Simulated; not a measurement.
Results of a calculation; reference values are marked as such.
Species: the sulfur ion S8+. Configuration: [He] 2s1.5 2p4.5 (fractional occupations, a model configuration). Code: a radial shooting solver on a logarithmic mesh with Libxc functionals. Model: scalar-relativistic Kohn-Sham, PBE, spin-polarised, spherical densities, finite nucleus; open shells are filled with parallel spins first; Fermi nuclear charge, rms radius 3.2611 fm.

Local quantities along the radius. ELF = 1/(1 + alpha^2) is the electron localisation function; alpha = (tau - tau_W)/tau_unif compares the Pauli kinetic energy density with that of the uniform gas (summed over spins); 4 pi r^2 rho is in e/bohr; -r V(r) is the screened charge that the Kohn-Sham potential of spin up presents (atomic units); s = |grad rho|/(2 (3 pi^2)^(1/3) rho^(4/3)) is the reduced gradient. tau is taken from the large components.

r (bohr)	ELF	alpha	4 pi r^2 rho	-r V(r)	s
0.005138	1.000	0.009576	0.7694	15.84	0.4238
0.005656	1.000	0.009760	0.9158	15.82	0.4233
0.006225	1.000	0.009974	1.088	15.80	0.4232
0.006908	1.000	0.01025	1.309	15.78	0.4237
0.007604	1.000	0.01053	1.549	15.75	0.4247
0.00837	1.000	0.01087	1.829	15.72	0.4262
0.009213	1.000	0.01126	2.154	15.69	0.4282
0.01022	1.000	0.01174	2.564	15.65	0.4310
0.01125	1.000	0.01227	3.002	15.61	0.4342
0.01239	1.000	0.01287	3.504	15.57	0.4380
0.01374	1.000	0.01365	4.125	15.52	0.4429
0.01513	1.000	0.01449	4.775	15.46	0.4482
0.01665	1.000	0.01548	5.504	15.41	0.4543
0.01848	1.000	0.01677	6.384	15.34	0.4619
0.02034	1.000	0.01819	7.280	15.27	0.4700
0.02239	1.000	0.01990	8.253	15.19	0.4791
0.02484	1.000	0.02217	9.385	15.11	0.4904
0.02735	0.999	0.02476	10.49	15.01	0.5023
0.0301	0.999	0.02796	11.63	14.92	0.5158
0.0334	0.999	0.03235	12.88	14.80	0.5324
0.03677	0.999	0.03753	14.02	14.69	0.5498
0.04047	0.998	0.04421	15.09	14.56	0.5695
0.04491	0.997	0.05376	16.15	14.42	0.5937
0.04943	0.996	0.06559	16.96	14.27	0.6190
0.05441	0.993	0.08155	17.58	14.12	0.6475
0.06038	0.989	0.1056	17.99	13.94	0.6821
0.06646	0.982	0.1370	18.08	13.77	0.7176
0.07316	0.968	0.1816	17.88	13.59	0.7562
0.08053	0.943	0.2456	17.39	13.40	0.7970
0.08936	0.892	0.3475	16.57	13.18	0.8414
0.09836	0.810	0.4848	15.61	12.97	0.8787
0.1083	0.685	0.6780	14.52	12.75	0.9060
0.1201	0.520	0.9605	13.31	12.51	0.9135
0.1322	0.380	1.276	12.30	12.27	0.8885
0.1456	0.283	1.591	11.50	12.02	0.8241
0.1615	0.232	1.820	10.97	11.75	0.7123
0.1778	0.228	1.838	10.84	11.51	0.5892
0.1957	0.265	1.665	11.06	11.27	0.4759
0.2172	0.351	1.359	11.63	11.03	0.3910
0.239	0.464	1.075	12.35	10.81	0.3563
0.2631	0.584	0.8434	13.09	10.58	0.3587
0.292	0.693	0.6656	13.73	10.33	0.3924
0.3214	0.763	0.5575	14.00	10.11	0.4440
0.3538	0.807	0.4889	13.84	9.887	0.5109
0.3925	0.833	0.4470	13.10	9.660	0.5998
0.4321	0.843	0.4310	11.92	9.464	0.6992
0.4756	0.842	0.4340	10.36	9.282	0.8202
0.5278	0.826	0.4588	8.410	9.102	0.9845
0.5809	0.797	0.5053	6.554	8.949	1.179
0.6395	0.747	0.5821	4.813	8.810	1.431
0.7039	0.669	0.7034	3.315	8.690	1.766
0.781	0.545	0.9142	2.046	8.592	2.267
0.8597	0.397	1.232	1.211	8.537	2.922
0.9464	0.244	1.762	0.6596	8.502	3.866
1.05	0.114	2.792	0.3077	8.459	5.413
1.156	0.045	4.597	0.1369	8.398	7.643
1.272	0.015	8.177	0.05445	8.321	11.19
1.412	0.004	16.78	0.01744	8.235	17.68
1.554	0.001	35.87	0.005296	8.165	28.23

On this mesh the ELF has minima near r = 0.18 bohr, which separate the shells, and maxima near 0.43 (0.84).

Timing: the calculation behind this took 0.11 s on one thread of Arm Neoverse N1. The host was shared with other jobs.
